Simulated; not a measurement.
The gradient vanishes at this geometry of [SiF5]− (point group D5h).

```xyz
6

Si     0.0000     0.0000     0.0000
F      1.7617     0.0000     0.0000
F      0.5444     1.6756     0.0000
F     -1.4253     1.0355     0.0000
F     -1.4253    -1.0355     0.0000
F      0.5444    -1.6756     0.0000
```
Charge -1, spin multiplicity 1.

Task: Minimum or saddle, according to PBE0/def2-TZVPD, restricted?

Result: Saddle of order 2, 306i, 306i cm⁻¹. Modes (cm⁻¹): 306i, 306i, 235, 235, 523, 548, 548, 613, 641, 641, 685, 685. The lowest imaginary mode moves mainly F4, F5, F6, F3. Stepping along it and relaxing lowers the energy by 164.3 kcal/mol: the bonds are kept, in a shape that is trigonal bipyramidal (that point against this one: F–Si 1.63/1.67 against 1.76 Å; sorted bond angles differing by up to 54°), and the point group is then D3h (minimum).
